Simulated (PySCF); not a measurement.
Species: 2-fluorothioanisole, C₇H₇FS.
Numbering: `[CH3:1][S:2][c:3]1[cH:4][cH:5][cH:6][cH:7][c:8]1[F:9]` (hydrogens: H10, H11, H12 on C1; H13 on C4; H14 on C5; H15 on C6; H16 on C7)

The same species was optimised twice, with GFN2-xTB and with PBE0-D3(BJ)/def2-SVP (PySCF), and the same property calculations (PySCF, gas phase) were run on both structures.

```
     coordinate  GFN2-xTB  PBE0-D3(BJ)/def2-SVP  change
      C1–S2 (Å)     1.815                 1.798  -0.017
      C8–F9 (Å)     1.349                 1.333  -0.016
      C4–C5 (Å)     1.385                 1.396  +0.011
      C3–C4 (Å)     1.389                 1.399  +0.010
      C6–C7 (Å)     1.386                 1.396  +0.010
      C5–C6 (Å)     1.383                 1.392  +0.009
      C3–C8 (Å)     1.396                 1.402  +0.006
      C7–C8 (Å)     1.378                 1.384  +0.006
      S2–C3 (Å)     1.763                 1.760  -0.003
   C1–S2–C3 (°)     103.3                 102.2    -1.1
   S2–C3–C4 (°)     125.3                 126.2    +0.9
   C3–C8–F9 (°)     118.9                 118.2    -0.7
   C7–C8–F9 (°)     118.9                 119.5    +0.6
   S2–C3–C8 (°)     117.0                 116.4    -0.6
   C3–C4–C5 (°)     120.4                 120.8    +0.4
   C4–C5–C6 (°)     120.9                 120.5    -0.4
   C6–C7–C8 (°)     119.1                 119.4    +0.3
C1–S2–C3–C4 (°)        -1                    -1       0
```

Rotational constants: A = 2337, B = 1162, C = 780.2 MHz (GFN2-xTB) against A = 2338, B = 1164, C = 780.9 MHz (PBE0-D3(BJ)/def2-SVP).

On the GFN2-xTB structure: isotropic polarisability (au) 102.5 [CAM-B3LYP/def2-SVPD]; HOMO (eV) -7.43 [CAM-B3LYP/def2-SVPD]; LUMO (eV) 0.53 [CAM-B3LYP/def2-SVPD]; dipole (D) 2.82 [CAM-B3LYP/def2-SVPD]; HOMO (eV) -6.23 [PBE0/pcSseg-1]; LUMO (eV) -0.45 [PBE0/pcSseg-1]; dipole (D) 2.73 [PBE0/pcSseg-1]; GIAO shielding of C1 (ppm) 169.4 [PBE0/pcSseg-1]; GIAO shielding of S2 (ppm) 511.3 [PBE0/pcSseg-1]; GIAO shielding of C3 (ppm) 50.7 [PBE0/pcSseg-1]; GIAO shielding of C4 (ppm) 59.6 [PBE0/pcSseg-1]; GIAO shielding of C5 (ppm) 57.4 [PBE0/pcSseg-1]; GIAO shielding of C6 (ppm) 57.5 [PBE0/pcSseg-1]; GIAO shielding of C7 (ppm) 66.0 [PBE0/pcSseg-1]; GIAO shielding of C8 (ppm) 19.2 [PBE0/pcSseg-1].

Q: What do these properties become on the PBE0-D3(BJ)/def2-SVP structure?

A: 
| property | level | on GFN2-xTB | on PBE0-D3(BJ)/def2-SVP | change |
| --- | --- | --- | --- | --- |
| isotropic polarisability (au) | CAM-B3LYP/def2-SVPD | 102.5 | 103.6 | +1.1 |
| HOMO (eV) | CAM-B3LYP/def2-SVPD | -7.43 | -7.42 | +0.01 |
| LUMO (eV) | CAM-B3LYP/def2-SVPD | 0.53 | 0.50 | -0.03 |
| dipole (D) | CAM-B3LYP/def2-SVPD | 2.82 | 2.66 | -0.16 |
| energy, GFN2-xTB geometry as zero (kcal/mol) | CAM-B3LYP/def2-SVPD | 0.0 | -0.5 | -0.5 |
| HOMO (eV) | PBE0/pcSseg-1 | -6.23 | -6.23 | 0.00 |
| LUMO (eV) | PBE0/pcSseg-1 | -0.45 | -0.48 | -0.03 |
| dipole (D) | PBE0/pcSseg-1 | 2.73 | 2.57 | -0.16 |
| energy, GFN2-xTB geometry as zero (kcal/mol) | PBE0/pcSseg-1 | 0.0 | -0.3 | -0.3 |
| GIAO shielding of C1 (ppm) | PBE0/pcSseg-1 | 169.4 | 168.4 | -1.0 |
| GIAO shielding of S2 (ppm) | PBE0/pcSseg-1 | 511.3 | 516.5 | +5.2 |
| GIAO shielding of C3 (ppm) | PBE0/pcSseg-1 | 50.7 | 49.0 | -1.7 |
| GIAO shielding of C4 (ppm) | PBE0/pcSseg-1 | 59.6 | 57.3 | -2.3 |
| GIAO shielding of C5 (ppm) | PBE0/pcSseg-1 | 57.4 | 55.2 | -2.2 |
| GIAO shielding of C6 (ppm) | PBE0/pcSseg-1 | 57.5 | 55.2 | -2.3 |
| GIAO shielding of C7 (ppm) | PBE0/pcSseg-1 | 66.0 | 64.9 | -1.1 |
| GIAO shielding of C8 (ppm) | PBE0/pcSseg-1 | 19.2 | 19.1 | -0.1 |

The heavy atoms differ by 0.017 Å rms after alignment. Among bonds between heavy atoms C1–S2 and C8–F9 change most and about equally (-0.017 to -0.016 Å). Changes are differences of the printed values. Neither structure is proved a minimum here.

The values belong to the conformer `[CH3:1][S:2][c:3]1[cH:4][cH:5][cH:6][cH:7][c:8]1[F:9]`: C1–S2–C3–C4 -1°.

Wall time of the runs with 16 atoms in the input: PBE0/pcSseg-1 NMR shielding (2 runs), 27 to 42 s each; PBE0-D3(BJ)/def2-SVP geometry optimisation, 62 s; TDDFT CAM-B3LYP/def2-SVPD (2 runs), 42 s to 1.8 min each. They ran on one thread (processor not recorded). This isn't a like-for-like benchmark.
